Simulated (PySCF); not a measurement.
## AtSe⁺: input and log

State: ³Σ⁻ (triplet), unpaired electrons π ↑↑.

An equivalent input (the run itself took its basis sets from the Basis Set Exchange, started from a PBE0 density and held the occupation σ 12α 12β, πx 7α 6β, πy 7α 6β, δx 2α 2β, δy 2α 2β):

```python
from pyscf import gto, scf, cc
mol = gto.M(atom='At 0 0 0; Se 0 0 2.478', basis={'At': 'def2-SVP', 'Se': 'def2-SVP'}, ecp={'At': 'def2-SVP'},
            charge=1, spin=2, verbose=4, symmetry='C2v')
mf = scf.UHF(mol)
mf.irrep_nelec = {'A1': (14, 14), 'A2': (2, 2), 'B1': (7, 6), 'B2': (7, 6)}
mf.conv_tol = 1e-9
mf.max_cycle = 60
mf.diis_space = 10
mf.kernel()
mycc = cc.CCSD(mf, frozen=[[0, 1, 2, 3, 4, 5, 6, 7, 8, 9, 10, 11, 12, 54, 55, 56, 57], [0, 1, 2, 3, 4, 5, 6, 7, 8, 9, 10, 11, 12, 54, 55, 56, 57]])
mycc.run(conv_tol=1e-7, conv_tol_normt=1e-5, max_cycle=80, diis_space=8)
et = mycc.ccsd_t()
```

The SCF ended at -2660.60244002 hartree. The coupled-cluster part of the log:

```
******** <class 'pyscf.cc.uccsd.UCCSD'> ********
CC2 = 0
CCSD nocc = (17, 15), nmo = (41, 41)
frozen orbitals [[0, 1, 2, 3, 4, 5, 6, 7, 8, 9, 10, 11, 12, 54, 55, 56, 57], [0, 1, 2, 3, 4, 5, 6, 7, 8, 9, 10, 11, 12, 54, 55, 56, 57]]
max_cycle = 80
direct = 0
conv_tol = 1e-07
conv_tol_normt = 1e-05
diis_space = 8
diis_start_cycle = 0
diis_start_energy_diff = 1e+09
Init t2, MP2 energy = -0.305703751580628
Init E_corr(UCCSD) = -0.3057037515826
cycle = 1  E_corr(UCCSD) = -0.305772453267862  dE = -6.87016853e-05  norm(t1,t2) = 0.113141
cycle = 2  E_corr(UCCSD) = -0.315675168942343  dE = -0.00990271567  norm(t1,t2) = 0.0436011
cycle = 3  E_corr(UCCSD) = -0.3162953676627  dE = -0.00062019872  norm(t1,t2) = 0.0401862
cycle = 4  E_corr(UCCSD) = -0.321147960149815  dE = -0.00485259249  norm(t1,t2) = 0.0302076
cycle = 5  E_corr(UCCSD) = -0.321017714658627  dE = 0.000130245491  norm(t1,t2) = 0.00983181
cycle = 6  E_corr(UCCSD) = -0.320869340859346  dE = 0.000148373799  norm(t1,t2) = 0.00204239
cycle = 7  E_corr(UCCSD) = -0.32096090941944  dE = -9.15685601e-05  norm(t1,t2) = 0.000669998
cycle = 8  E_corr(UCCSD) = -0.320932126776463  dE = 2.8782643e-05  norm(t1,t2) = 0.000209565
cycle = 9  E_corr(UCCSD) = -0.320936631701186  dE = -4.50492472e-06  norm(t1,t2) = 9.63113e-05
cycle = 10  E_corr(UCCSD) = -0.320937227071136  dE = -5.95369949e-07  norm(t1,t2) = 3.47702e-05
cycle = 11  E_corr(UCCSD) = -0.320937174534221  dE = 5.25369149e-08  norm(t1,t2) = 1.36643e-05
cycle = 12  E_corr(UCCSD) = -0.320937390547856  dE = -2.16013635e-07  norm(t1,t2) = 5.18517e-06
cycle = 13  E_corr(UCCSD) = -0.320937367536252  dE = 2.30116041e-08  norm(t1,t2) = 2.40065e-06
UCCSD converged
E(UCCSD) = -2660.923377383186  E_corr = -0.3209373675362521
UCCSD(T) correction = -0.0106992584387328
```

T1 diagnostic 0.035, D1 0.185, 32 electrons correlated, 4 of the virtual orbitals (those above 20 hartree) left out.

Repeating this along the bond gives Re = 2.518 Å and ωe = 254 cm⁻¹.

A point of this curve took 5.4 CPU seconds beside 0.2 for the integrals, on Intel Xeon 6975P-C (shared host).

Correlated steps freeze 13 core orbitals. These are scalar-relativistic numbers at best; spin–orbit coupling would shift them, the dissociation energy most. The state is the lowest determinant that a PBE0 search found; another state may lie lower at other levels.
